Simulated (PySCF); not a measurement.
# [Ce(NCS)2]2+ at several levels of theory

Computed with PySCF 2.14.0 (density fitting, no spin-orbit coupling) at the geometry relaxed with PBE0:

```xyz
7
[Ce(NCS)2]2+ (singlet)
Ce    0.0000    0.0000   -1.3537
N     1.5742    0.0000   -0.0845
C     2.4890    0.0000    0.7658
S     3.6219    0.0000    1.7906
N    -1.5742    0.0000   -0.0845
C    -2.4890    0.0000    0.7658
S    -3.6219    0.0000    1.7906
```

```
    level                                                              basis    state  HOMO (eV)  gap (eV)  charge on Ce1 (e)  population of f-type functions on Ce1 (polarisation alone where 4f lies in the core)  dipole about the centre of mass (D)  largest force component (eV/Å)
     PBE0      Ce lcecp-2-SVP with ECP46, N def2-SVP, C def2-SVP, S def2-SVP  singlet          –         –               1.81                                                                                  0.12                                 3.15                            0.02
CAM-B3LYP                                                           the same  singlet          –         –               1.82                                                                                  0.12                                 3.55                            0.38
     PBE0  Ce lcecp-2-TZVP with ECP46, N def2-TZVP, C def2-TZVP, S def2-TZVP  singlet          –         –               1.91                                                                                  0.12                                 3.03                            0.43
```

In the lcecp rows the 4f levels are missing from HOMO and gap, and the state counts the valence alone.

Charges are Mulliken's, which hang on the basis. The relaxation used the grid (50, 194), these runs (75, 302) or, all-electron (x2c bases, spin-free X2C Hamiltonian), (99, 590).

Task: What does B3LYP with Ce lcecp-2-SVP with ECP46, N def2-SVP, C def2-SVP, S def2-SVP give here?

Result: state singlet, charge on Ce1 (e) 1.74, population of f-type functions on Ce1 (polarisation alone where 4f lies in the core) 0.11, dipole about the centre of mass (D) 2.93, largest force component (eV/Å) 0.64. Time: 8 s on 2 threads of Arm Neoverse V1 (shared host), from an already converged density.
